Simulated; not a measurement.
`CSCS` + `[GaH3]` → `S[CH2][GaH2]` + CH₃SH  (formal exchange of groups at a C–S bond)

Isolated molecules relaxed with PBE0-D4/def2-TZVP; ΔE leaves out vibrations. CBS: MP2 limit from def2 TZ/QZ plus the TZ coupled-cluster correction, frozen cores. This one scheme is used for every species. Functionals use def2-TZVPP. HSE06 is defined as in plane-wave codes. For Ga outer-core shells are correlated without core-valence functions, which leaves a few kJ/mol of doubt a bond. Scalar relativity is left out up to krypton. One conformer a species, not always the lowest. Close contacts that the SMILES don't draw, and that count in the energies: Ga···S 2.62 Å in `S[CH2][GaH2]`.

```
         level  ΔE (kcal/mol)
          PBE0          -10.0
         HSE06          -10.0
MP2/def2-TZVPP          -10.8
  HF/CBS(def2)           -6.6
```

**Question.** What does CCSD(T)/CBS give? (Estimate.)

**Answer.** The calculation gave: -11.1 kcal/mol. The listed levels differ from it by 1.1, 1.1, 0.3, 4.5 kcal/mol.

Largest T1 diagnostic among the species: 0.013.

At CCSD(T), def2-SVP lies +1.8 kcal/mol from the extrapolated value and def2-TZVPP +0.2 kcal/mol. In def2-TZVPP, CCSD(T) changes the Hartree–Fock value by −4.0 kcal/mol (the triples alone add −0.3 kcal/mol) and MP2 changes it by −3.8 kcal/mol.

CCSD(T)/CBS has its own doubt, a few kJ/mol and more with outer-core shells, so smaller differences from it don't rank the levels.

Wall times of runs on species here (4 to 10 atoms): CCSD(T)/def2-SVP single point (4 runs), 0.2 to 4.8 s each; PBE0-D4/def2-TZVPP single point (4 runs), 0.35 to 5.5 s each; CCSD(T)/def2-TZVPP single point (4 runs), 1.4 s to 2.7 min each; PBE0-D4/def2-TZVP vibrational analysis (4 runs), 7.5 s to 3.7 min each. They ran on 2 to 4 threads of various Arm Neoverse and Intel Xeon processors (where recorded). Some hosts were shared with other jobs. The program was a development build.
